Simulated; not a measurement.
Results of a calculation; reference values are marked as such.
Species: neutral mercury. Configuration: [Xe] 4f14 5d10 6s1 7s1 (not the ground configuration). Level of theory: Dirac Kohn-Sham, PBEsol, spin-unpolarised, spherical densities, finite nucleus; Fermi nuclear charge, rms radius 5.4648 fm (a radial shooting solver on a logarithmic mesh with Libxc functionals).

Unscreened Slater integrals over Kohn-Sham orbitals (eV). Large and small components are both included. Empty in this configuration: 6p1/2.

integral,value
"F0(7s1/2,7s1/2)",3.1108
"F0(7s1/2,6s1/2)",3.9136
"G0(7s1/2,6s1/2)",0.14629
"F0(7s1/2,5d5/2)",4.0255
"G2(7s1/2,5d5/2)",0.13863
"F0(7s1/2,5d3/2)",4.0318
"G2(7s1/2,5d3/2)",0.13094
"F0(7s1/2,6p1/2)",3.8205
"G1(7s1/2,6p1/2)",0.41077
"F0(6s1/2,6s1/2)",9.7509
"F0(6s1/2,5d5/2)",11.539
"G2(6s1/2,5d5/2)",2.8303
"F0(6s1/2,5d3/2)",11.634
"G2(6s1/2,5d3/2)",2.5831
"F0(6s1/2,6p1/2)",8.3105
"G1(6s1/2,6p1/2)",5.2210
"F0(5d5/2,5d5/2)",16.479
"F2(5d5/2,5d5/2)",8.4336
"F4(5d5/2,5d5/2)",5.5523
"F0(5d5/2,5d3/2)",16.814
"F2(5d5/2,5d3/2)",8.6090
"G2(5d5/2,5d3/2)",8.5955
"G4(5d5/2,5d3/2)",5.6659
"F0(5d5/2,6p1/2)",9.2497
"G3(5d5/2,6p1/2)",1.2427
"F0(5d3/2,5d3/2)",17.171
"F2(5d3/2,5d3/2)",8.8146
"F0(5d3/2,6p1/2)",9.2978
"G1(5d3/2,6p1/2)",1.4813
"F0(6p1/2,6p1/2)",7.3769

Cost: the calculation behind this took 0.2 s on one thread (processor not recorded).
